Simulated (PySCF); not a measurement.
Job file and geometry (Å, from PBE0-D3(BJ)/def2-SVP) of an NMR shielding run on SMILES [CH3][Sb]([CH3])([CH3])->[Ga]([Cl])([Cl])[Cl], C$_{3}$H$_{9}$Cl$_{3}$GaSb, PySCF, GIAO PBE/pcSseg-1 Ga:pcSseg-2 Sb:def2-TZVP NMR shielding, core potentials past Kr, else non-relativistic, gas phase; density fitting, a coarse starting grid and PySCF grid level 2 are the driver's defaults:

```
$ OMP_NUM_THREADS=1 python probes_run.py task.json out

{"job": {"kind": "nmr", "xc": "PBE", "basis": {"default": "pcSseg-1", "Ga": "pcSseg-2", "Sb": "def2-TZVP"}, "pop": false}, "charge": 0, "multiplicity": 1}
Ga    -0.042493    -0.017789    -2.685859
Sb     0.071335    -0.005684    -0.017276
C      1.166613     1.555343     0.942366
C     -1.879136     0.218291     0.815505
C      0.799571    -1.759528     0.957860
H      1.077306     1.463678     2.033390
H      0.762857     2.521990     0.612073
H      2.221678     1.486935     0.644826
H     -2.306496     1.157567     0.439011
H     -2.502039    -0.618566     0.471572
H     -1.833781     0.232263     1.912759
H      0.217489    -2.621021     0.603380
H      1.854932    -1.906401     0.691492
H      0.697877    -1.657530     2.046819
Cl     2.000967    -0.022297    -3.396533
Cl    -1.161477     1.818346    -3.007617
Cl    -1.173732    -1.846207    -3.003498
```

Question: What does the program print?

Answer: 
```
coarse grid: 72184 points
cycle   1  E = -3660.6817946551  dE = -3.474e+01  |g| = 4.362e+00  |ddm| = 1.606e+01
cycle   2  E = -3567.2411382474  dE =  9.344e+01  |g| = 1.096e+01  |ddm| = 3.752e+01
cycle   3  E = -3644.7061954218  dE = -7.747e+01  |g| = 6.877e+00  |ddm| = 3.907e+01
cycle   4  E = -3664.0461521886  dE = -1.934e+01  |g| = 1.636e+00  |ddm| = 1.246e+01
cycle   5  E = -3663.7450143789  dE =  3.011e-01  |g| = 1.763e+00  |ddm| = 3.766e+00
cycle   6  E = -3664.5157166978  dE = -7.707e-01  |g| = 6.548e-01  |ddm| = 2.425e+00
cycle   7  E = -3664.5796293641  dE = -6.391e-02  |g| = 2.705e-01  |ddm| = 6.664e-01
cycle   8  E = -3664.5875722336  dE = -7.943e-03  |g| = 9.469e-02  |ddm| = 3.622e-01
cycle   9  E = -3664.5901831676  dE = -2.611e-03  |g| = 1.897e-02  |ddm| = 1.300e-01
cycle  10  E = -3664.5902649903  dE = -8.182e-05  |g| = 4.257e-03  |ddm| = 2.664e-02
cycle  11  E = -3664.5902692596  dE = -4.269e-06  |g| = 1.699e-03  |ddm| = 6.808e-03
final grid: 144544 points
cycle  12  E = -3664.5901131356  dE =  1.730e-06  |g| = 3.213e-03  |ddm| = 6.269e-03
cycle  13  E = -3664.5901056281  dE =  7.508e-06  |g| = 6.207e-03  |ddm| = 9.741e-03
cycle  14  E = -3664.5901159119  dE = -1.028e-05  |g| = 4.206e-04  |ddm| = 6.229e-03
cycle  15  E = -3664.5901159583  dE = -4.637e-08  |g| = 6.789e-05  |ddm| = 4.414e-04
cycle  16  E = -3664.5901159593  dE = -1.045e-09  |g| = 1.998e-05  |ddm| = 7.530e-05
cycle  17  E = -3664.5901159594  dE = -5.730e-11  |g| = 5.153e-06  |ddm| = 1.272e-05
converged SCF energy = -3664.5901159594

GIAO shielding tensors (ppm)
atom      isotropic    diamagn.    paramagn.     s11        s22        s33       span
  0 Ga    1397.841    2646.428   -1248.587   1207.260   1475.062   1511.200    303.940
  1 Sb         nan         nan         nan        nan        nan        nan        nan
  2 C      177.600     253.266     -75.666    171.155    171.959    189.685     18.529
  3 C      177.518     253.427     -75.909    170.956    172.375    189.224     18.267
  4 C      177.566     253.279     -75.713    171.049    171.993    189.657     18.608
  5 H       30.431      30.739      -0.307     24.474     27.384     39.436     14.962
  6 H       30.114      30.610      -0.496     24.047     27.942     38.353     14.306
  7 H       30.162      30.417      -0.255     24.223     27.609     38.655     14.432
  8 H       30.020      30.776      -0.756     23.845     28.239     37.978     14.133
  9 H       30.077      30.778      -0.701     24.107     28.015     38.109     14.001
 10 H       30.494      30.854      -0.360     24.572     27.350     39.560     14.987
 11 H       30.061      30.620      -0.559     23.822     28.146     38.215     14.393
 12 H       30.193      30.417      -0.224     24.383     27.482     38.714     14.332
 13 H       30.437      30.745      -0.309     24.479     27.385     39.446     14.966
 14 Cl     839.032    1149.014    -309.983    751.159    759.747   1006.189    255.030
 15 Cl     829.150    1149.494    -320.344    743.154    752.069    992.227    249.072
 16 Cl     830.162    1149.470    -319.308    744.230    752.656    993.600    249.371
```

Question: Turn these shieldings into chemical shifts. Scale: ⁷¹Ga (σ = 1747.17 ppm) against [Ga(H2O)6]3+; TMS for ¹³C (σ = 180.03 ppm), ¹H (σ = 31.20 ppm); ³⁵Cl (σ = 933.68 ppm) vs HCl (reference shieldings calculated alike).

Answer: Averaging equivalent atoms: Ga 0: 349; C 2/3/4: 2.5; H 5/6/7/8/9/10/11/12/13: 0.98; Cl 14/15/16: 101 ppm. No reference was computed at this level for Sb. 

Sb is described by an effective core potential, so it has no shielding of its own here; spin–orbit effects on the atoms bonded to it, which can be large, are absent, and the values of these neighbours are rough. Relativistic effects, spin–orbit coupling among them, are left out; they matter for Ga and for the light atoms bonded to it.

Size and cost of the density-fitted run: 281 basis functions, 4.4 min wall time on 1 thread of an Intel Xeon, shared host; peak memory 1.2 GiB.
